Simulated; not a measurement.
The numbers below are computed, except where a source is named.
Excited configurations of neutral fermium: one electron is placed in a higher orbital outside [Rn] 5f12 7s1. The ground configuration is [Rn] 5f12 7s2. Level of theory: Dirac Kohn-Sham, LDA (Slater exchange, Perdew-Wang correlation), spin-unpolarised, spherical densities, point nucleus; open shells are shared between the two j in proportion to 2j + 1 (a radial shooting solver on a logarithmic mesh with Libxc functionals). Excitation = E - E(ground); binding = E(ion) - E, where the ion is the core of charge +1; n* = 1/sqrt(2 binding) in atomic units, and the quantum defect is n - n*. Eigenvalue and <r> are those of j = l + 1/2.

\begin{tabular}{lrrrr}
outer orbital & excitation (eV) & binding (eV) & n* & eigenvalue (eV) \\ \hline
6d & 3.550 & 3.478 & 1.978 & -0.730 \\
6f & 6.104 & 0.923 & 3.838 & -0.434 \\
7p & 3.457 & 3.571 & 1.952 & -1.547 \\
7d & 5.590 & 1.438 & 3.076 & -0.705 \\
7f & 6.384 & 0.644 & 4.596 & -0.370 \\
\end{tabular}

The Delta-SCF ionisation energy is 7.028 eV (NIST Atomic Spectra Database: 6.5 eV, semi-empirical). Self-interaction in the functional shifts the binding energies and quantum defects, so they are the method's values and not measured ones. Spin polarisation and multiplet splitting are left out, so open shells lie too high by an amount that depends on their filling. Sharing an open shell by 2j + 1 raises it above the true ground level by a part of the spin-orbit splitting, which enters the differences from NIST.

Beside tabulated values, note that spin-unpolarised runs miss the spin-polarisation part of the exchange energy of open shells.

Timing: 7 timed runs behind this took 0.17 to 0.21 s of wall time each (median 0.19 s), on one thread (processor not recorded).
